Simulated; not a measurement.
Problem. All-electron atom: Cm65+ in [Ar] 3d10 4s2 4p1. Method: scalar-relativistic Kohn-Sham, PBE, spin-unpolarised, spherical densities, point nucleus; computed with a radial shooting solver on a logarithmic mesh with Libxc functionals. Some entries of the table are withheld. Estimate them.

orbital,occ.,eigenvalue (Ry),<r> (bohr)
1s,2,-9786.491,0.01277
2s,2,-2103.353,0.05352
2p,6,-1773.297,0.05051
3s,2,-747.3535,(1)
3p,6,-655.4812,0.1405
3d,10,-585.0439,0.1273
4s,2,-369.2101,0.2683
4p,1,-334.5993,0.2812
4d,0,(2),0.2767
5s,0,-219.8719,0.4468

Solution. 
(1) 3s <r> (bohr): 0.1362
(2) 4d eigenvalue (Ry): -306.5586

Run time: the run behind this took 0.14 s (wall time) on one thread (processor not recorded).
